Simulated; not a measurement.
`FC1N[SiH2]1` + `[CH3][SnH]([CH3])[AlH2]` → `F[C@H]1N[Si@@H]1[AlH2]` + `[CH3][SnH2][CH3]`  (redistribution)

Calculated with an electronic-structure code (gas phase, PBE0-D4/def2-TZVP geometries, no zero-point term in ΔE). CBS: MP2 limit from def2 TZ/QZ plus the TZ coupled-cluster correction, frozen cores. Functionals use def2-TZVPP. Elements past krypton have def2 core potentials. For Sn outer-core shells are correlated without core-valence functions, which leaves a few kJ/mol of doubt a bond.

`FC1N[SiH2]1`:

Z-matrix (Å, degrees):
```
C
N 1 1.422
Si 1 1.850 2 61.2
F 1 1.380 2 114.9 3 116.1
H 1 1.091 2 118.4 3 -114.4
H 2 1.006 1 124.7 3 143.5
H 3 1.478 1 123.7 2 97.3
H 3 1.483 1 120.1 2 -105.1
```

`[CH3][SnH]([CH3])[AlH2]`:

```xyz
13

C    -1.800    0.208    0.910
Sn   -0.001   -0.541   -0.009
C     0.087    0.280   -2.000
Al    2.203   -0.086    1.418
H    -1.924   -0.215    1.907
H    -1.755    1.294    0.993
H    -2.662   -0.064    0.300
H    -0.216   -2.242   -0.194
H    -0.812   -0.002   -2.549
H     0.960   -0.100   -2.532
H     0.147    1.368   -1.957
H     3.642   -0.134    0.738
H     2.131    0.233    2.976
```

`F[C@H]1N[Si@@H]1[AlH2]`:

Cartesian coordinates in Å:
```
F 0.965 -2.043 1.608
C 0.387 -1.346 0.574
N -0.959 -0.979 0.790
Si -0.003 0.488 0.702
Al 0.127 1.735 -1.382
H 0.660 -1.827 -0.364
H -1.681 -1.336 0.183
H 0.151 1.117 2.038
H 0.637 3.235 -1.445
H -0.285 0.957 -2.703
```

`[CH3][SnH2][CH3]`:

Z-matrix (Å, degrees):
```
C
Sn 1 2.142
H 1 1.091 2 110.0
H 1 1.090 2 110.4 3 120.1
H 1 1.090 2 110.0 3 -119.9
C 2 2.142 1 109.9 3 59.9
H 2 1.714 1 109.6 3 -179.6
H 2 1.715 1 109.6 3 -60.7
H 6 1.091 2 110.0 1 60.1
H 6 1.091 2 110.0 1 -59.8
H 6 1.090 2 110.4 1 -179.8
```

| species | ωB97X-V energy (Eh) |
| --- | --- |
| `FC1N[SiH2]1` | -484.54076 |
| `[CH3][SnH]([CH3])[AlH2]` | -538.29428 |
| `F[C@H]1N[Si@@H]1[AlH2]` | -727.52508 |
| `[CH3][SnH2][CH3]` | -295.30056 |

Problem. Work out ΔE.

Solution. ΔE = (-727.52508) + (-295.30056) − (-484.54076) − (-538.29428) = 0.00940 Eh = +24.7 kJ/mol. CCSD(T)/CBS gives +28.7 kJ/mol.

Largest T1 diagnostic among the species: 0.015.

In def2-TZVPP, CCSD(T) changes the Hartree–Fock value by −11.2 kJ/mol (the triples alone add −3.0 kJ/mol) and MP2 changes it by −4.4 kJ/mol. From PBE to PBE0 (25 % exact exchange), in def2-TZVPP and without D4, ΔE moves by +5.2 kJ/mol.

Wall times of runs on species here (8 to 13 atoms): PBE0-D4/def2-TZVPP single point (4 runs), 1.1 to 4 s each; wB97X-V/def2-TZVPP single point (4 runs), 2.7 to 11 s each; PBE0-D4/def2-TZVP relaxation (4 runs), 6.5 s to 2 min each; PBE0-D4/def2-TZVP vibrational analysis (3 runs), 62 s to 2.8 min each; CCSD(T)/def2-TZVPP single point (4 runs), 24 s to 5.1 min each. They ran on 2 to 4 threads of Arm Neoverse V1 or Intel Xeon 6975P-C (where recorded). Some hosts were shared with other jobs. The program was a development build.
